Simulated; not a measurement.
Species: the lawrencium ion Lr2+. Configuration: [Rn] 5f14 6d0.5 7s0.5 (fractional occupations, a model configuration).

All-electron calculation, scalar-relativistic Kohn-Sham, BLYP, spin-unpolarised, spherical densities, point nucleus. Program: a radial shooting solver on a logarithmic mesh with Libxc functionals.

Energy parts (hartree):
total: -37549.9624
kinetic: 47054.2265
electron-nucleus: -97682.1464
Hartree: 13661.7619
exchange-correlation: -583.8044

Orbitals (lengths in bohr, moments of r in powers of bohr; <r^-3> diverges for s and p1/2; r(max) is where P^2 peaks; r(90%) holds 90 % of the orbital's charge):
orbital  occ.  eigenvalue (hartree)  r(90%)    r(max)      <r>  <r^-3>
1s          2             -5673.310  0.0214  0.006451  0.01138       -
2s          2             -1110.502  0.0751   0.04001  0.04775       -
2p          6             -876.2888  0.0761   0.03566  0.04633   78280
3s          2             -290.4432   0.182    0.1145   0.1238       -
3p          6             -227.1466   0.196    0.1206   0.1312   19880
3d         10             -182.3780   0.186   0.09920   0.1201    1956
4s          2             -79.06251   0.379    0.2538   0.2653       -
4p          6             -58.53600   0.420    0.2777   0.2917    5542
4d         10             -41.47441   0.444    0.2801   0.3013   507.6
4f         14             -24.55535   0.443    0.2385   0.2897   117.9
5s          2             -18.94003   0.752    0.5132   0.5341       -
5p          6             -12.30447   0.866    0.5788   0.6103    1469
5d         10              -6.37565    1.02    0.6429   0.7019   113.9
5f         14              -0.99991    1.57    0.7626   0.9887   14.75
6s          2              -3.18357    1.66     1.068    1.170       -
6p          6              -1.66368    2.18     1.315    1.500   218.7
6d        0.5              -0.55272    3.78     1.961    2.467   6.661
7s        0.5              -0.66389    4.30     2.677    3.004       -

The highest occupied level is 6d at -15.040 eV. Summed over all electrons, <r^2> = 55.74 bohr^2, which gives a Langevin (diamagnetic) susceptibility term of -44.1 x 10^-6 cm^3/mol. The density falls to 0.001 e/bohr^3 at r = 3.89 bohr.

Run time: the calculation behind this took 0.27 s on one thread (processor not recorded).
